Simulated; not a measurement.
Results of a calculation; reference values are marked as such.
Lu V, 67 electrons, occupied as [Xe] 4f12.5 5d0.5 (fractional occupations, a model configuration).

Code: a radial shooting solver on a logarithmic mesh with Libxc functionals. Model: Dirac Kohn-Sham, PBE, spin-unpolarised, spherical densities, finite nucleus; open shells fill j = l - 1/2 first; Fermi nuclear charge, rms radius 5.37 fm.

Energy parts (eV):
| part | energy |
|---|---|
| total | -396624.17 |
| kinetic | 441998.68 |
| electron-nucleus | -982721.91 |
| Hartree | 152269.84 |
| exchange-correlation | -8170.78 |

Orbitals (lengths in bohr, moments of r in powers of bohr; r(90%) holds 90 % of the orbital's charge):
orbital  occ.  eigenvalue (eV)  r(90%)  small-component weight
1s1/2       2        -63196.31  0.0351                7.11e-02
2s1/2       2        -10795.99   0.127                1.60e-02
2p1/2       2        -10308.18   0.112                1.61e-02
2p3/2       4        -9190.811   0.122                1.46e-02
3s1/2       2        -2489.254   0.312                5.21e-03
3p1/2       2        -2273.119   0.304                5.16e-03
3p3/2       4        -2034.832   0.324                4.75e-03
3d3/2       4        -1667.390   0.296                4.63e-03
3d5/2       6        -1615.380   0.302                4.52e-03
4s1/2       2        -538.7888   0.686                1.70e-03
4p1/2       2        -450.6534   0.704                1.61e-03
4p3/2       4        -396.1495   0.751                1.46e-03
4d3/2       4        -251.0198   0.808                1.27e-03
4d5/2       6        -241.0148   0.825                1.23e-03
4f5/2       6         -62.4893    1.12                8.27e-04
4f7/2     6.5         -60.8404    1.13                8.10e-04
5s1/2       2        -107.7377    1.63                3.73e-04
5p1/2       2         -82.0906    1.81                3.08e-04
5p3/2       4         -74.1702    1.94                2.70e-04
5d3/2     0.5         -40.1755    2.66                1.51e-04
5d5/2       0         -39.3483    2.71                1.46e-04

The highest occupied level is 5d3/2 at -40.176 eV. The density falls to 0.001 e/bohr^3 at r = 3.01 bohr. The electron density at the nucleus is 1.111e+06 e/bohr^3.

Timing: the run behind this took 0.15 s (wall time) on one thread of Arm Neoverse V2. The host was shared with other jobs.
